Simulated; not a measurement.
Results of a calculation; reference values are marked as such.
Removal energies from neutral radon, [Rn], by Delta-SCF beside the eigenvalue of the level emptied. Code: a radial shooting solver on a logarithmic mesh with Libxc functionals. Model: scalar-relativistic Kohn-Sham, LDA (Slater exchange, Perdew-Wang correlation), spin-polarised, spherical densities, finite nucleus; Fermi nuclear charge, rms radius of each element as measured or else 0.836 A^(1/3) + 0.57 fm. Open shells are filled with parallel spins first.

| removed from | final configuration | Delta-SCF (eV) | -eigenvalue (eV) |
|---|---|---|---|
| 6p | [Hg] 6p5 | 11.810 | 7.893 |
| 6s | [Xe] 4f14 5d10 6s1 6p6 | 26.833 | 22.139 |
| 5d | [Xe] 4f14 5d9 6s2 6p6 | 53.229 | 46.406 |
| 5p | [Kr] 4d10 4f14 5s2 5p5 5d10 6s2 6p6 | 135.70 | 127.87 |

Run times: 5 timed runs behind this needed 0.23 to 2.8 s of wall time each (median 0.23 s), on one thread (processor not recorded).
